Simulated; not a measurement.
Someone proposes this structure and relaxes it. C4H6Si, drawn as [CH]C(=C)C=[SiH2].

```xyz
11

Si     1.9435     0.2464    -0.6965
C     -1.9279     0.1006     0.2780
C     -0.0387    -0.4809     1.7003
C     -0.6039     0.0085     0.4032
C      0.2676     0.3415    -0.7461
H      2.6331    -0.1873     0.5279
H      2.7305     0.5992    -1.8873
H     -2.3809     0.4336    -0.6480
H     -2.5824    -0.1555     1.1025
H      0.1386    -1.5752     1.6426
H     -0.1794     0.6691    -1.6766
```
Charge 0, spin multiplicity 1.

Where does a relaxation with B3LYP (VWN5)-D3(BJ)/def2-TZVP, restricted as run take it?

After 27 energy evaluations the energy has fallen by 54.2 kcal/mol and it rearranges, SMILES [SiH2]=CC1=CC1. Against the intended bonding: Newly counted as bonds: C2–C3 (2.44 → 1.50 Å). The end point (Cs): minimum.

Final geometry:
```xyz
11

Si     2.1662     0.3314    -0.7881
C     -1.9157    -0.1583     0.5120
C     -0.7390    -0.7900     1.1913
C     -0.4543    -0.0592     0.1517
C      0.4536     0.5187    -0.7765
H      2.8912    -0.4803     0.2035
H      2.9945     0.9904    -1.8110
H     -2.5789    -0.7678    -0.1035
H     -2.4133     0.6968     0.9716
H     -0.4208    -1.4208     2.0019
H      0.0167     1.1391    -1.5529
```

Another start of this set ends 48.5 kcal/mol lower at this level (bonds 3 C–C, 6 C–H, 2 C–Si; C2v). Bonds are judged by distance (1.2 times the sum of covalent radii, 1.32 for bridging hydrogen, 1.5 where pieces are held stiffly; atoms across a flat four-ring of two O, N, S or halogen bridges, and doubly bridged s-block atoms, are not joined).
